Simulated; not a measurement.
Species: Md II. Configuration: [Rn] 5f13 7s1 (the NIST ground configuration). Method: Dirac Kohn-Sham, PBE, spin-unpolarised, spherical densities, finite nucleus; open shells are shared between the two j in proportion to 2j + 1; Fermi nuclear charge, rms radius 5.89 fm (estimated from 0.836 A^(1/3) + 0.57 fm); computed with a radial shooting solver on a logarithmic mesh with Libxc functionals.

Unscreened Slater integrals over Kohn-Sham orbitals (cm^-1). Large and small components are both included.

| integral | value |
|---|---|
| F0(7s1/2,7s1/2) | 57211 |
| F0(7s1/2,5f7/2) | 72591 |
| G3(7s1/2,5f7/2) | 4024.6 |
| F0(7s1/2,5f5/2) | 72824 |
| G3(7s1/2,5f5/2) | 3661.6 |
| F0(7s1/2,6p3/2) | 69899 |
| G1(7s1/2,6p3/2) | 9395.9 |
| F0(5f7/2,5f7/2) | 181990 |
| F2(5f7/2,5f7/2) | 88562 |
| F4(5f7/2,5f7/2) | 57404 |
| F6(5f7/2,5f7/2) | 42023 |
| F0(5f7/2,5f5/2) | 185470 |
| F2(5f7/2,5f5/2) | 90464 |
| F4(5f7/2,5f5/2) | 58712 |
| G2(5f7/2,5f5/2) | 90297 |
| G4(5f7/2,5f5/2) | 58626 |
| G6(5f7/2,5f5/2) | 42950 |
| F0(5f7/2,6p3/2) | 136540 |
| F2(5f7/2,6p3/2) | 56822 |
| G2(5f7/2,6p3/2) | 35629 |
| G4(5f7/2,6p3/2) | 26189 |
| F0(5f5/2,5f5/2) | 189130 |
| F2(5f5/2,5f5/2) | 92561 |
| F4(5f5/2,5f5/2) | 60176 |
| F0(5f5/2,6p3/2) | 137930 |
| F2(5f5/2,6p3/2) | 56184 |
| G2(5f5/2,6p3/2) | 33712 |
| G4(5f5/2,6p3/2) | 25018 |
| F0(6p3/2,6p3/2) | 118700 |
| F2(6p3/2,6p3/2) | 64436 |

Time and hardware: the run behind this needed 0.27 s of wall time on one thread (processor not recorded).
